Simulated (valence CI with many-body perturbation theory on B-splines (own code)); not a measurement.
Values are calculated unless marked as measured or tabulated.
## Lr LXV in three bases

Method: relativistic CI+MBPT: three valence electrons over a frozen Dirac-Fock core [Kr], radial functions for each j: 7 s, 7 p, 8 d, 6 f, 4 g, 1 h, with the one-electron correlation potential Σ1 (screened to all orders), the two-electron term Σ2, the three-electron term Σ3, Breit, model QED; selected single and double excitations, second order for the rest, scaled by the run's own slope (own B-spline code, finite nucleus).

The last digits are not significant, and no measured levels were compared; by estimate large intervals hold to a few tenths of a per cent, small ones and those within an open d or f shell to about a per cent. The list stops below the first excitations out of the core. Only levels of the ground parity were solved; by the run's estimate the other parity begins above the list, which can be wrong where configurations are misplaced.

The reference run has the lowest level (4d3/2^3) J=3/2 and an ionisation energy of 4449.50 eV. Its largest variational space holds 4652 state functions.

Levels are named by their leading jj configuration (3d3/2^4 stands for four electrons in 3d with j = 3/2), which in mixed levels can hold well under half, so a name can repeat and another be missing. Letters in brackets count levels of one name in rising energy.

Changed runs:
A. basis 6 s, 6 p, 5 d, 5 f, 1 g
B. basis 5 s, 5 p, 4 d, 4 f

Excitation energies of the reference run in cm⁻¹, and shifts in cm⁻¹:

| Level | Reference | A | B |
| --- | --- | --- | --- |
| (4d3/2^2 4d5/2) J=5/2 [a] | 803357 | -205 | -595 |
| (4d3/2^2 4d5/2) J=3/2 | 830072 | -171 | -258 |
| (4d3/2^2 4d5/2) J=9/2 | 855213 | +6.6 | +191 |
| (4d3/2^2 4d5/2) J=7/2 | 858485 | -22 | +98 |
| (4d3/2^2 4d5/2) J=1/2 | 858777 | -89 | +95 |
| (4d3/2^2 4d5/2) J=5/2 [b] | 981454 | +117 | +811 |
| (4d3/2 4d5/2^2) J=7/2 [a] | 1649890 | -221 | -598 |
| (4d3/2 4d5/2^2) J=9/2 | 1677910 | -137 | -255 |
| (4d3/2 4d5/2^2) J=3/2 | 1698730 | -123 | -218 |
| (4d3/2 4d5/2^2) J=1/2 | 1714630 | -63 | +192 |
| (4d3/2 4d5/2^2) J=5/2 [a] | 1714810 | -145 | -125 |
| (4d3/2 4d5/2^2) J=11/2 | 1724830 | +12 | +369 |
| Ionisation energy (eV) | 4449.50 | -0.05 | -0.14 |

Run times: 3 timed runs behind this needed 31 to 37 s of wall time each, on one thread of Arm Neoverse V1. The hosts were shared with other jobs.
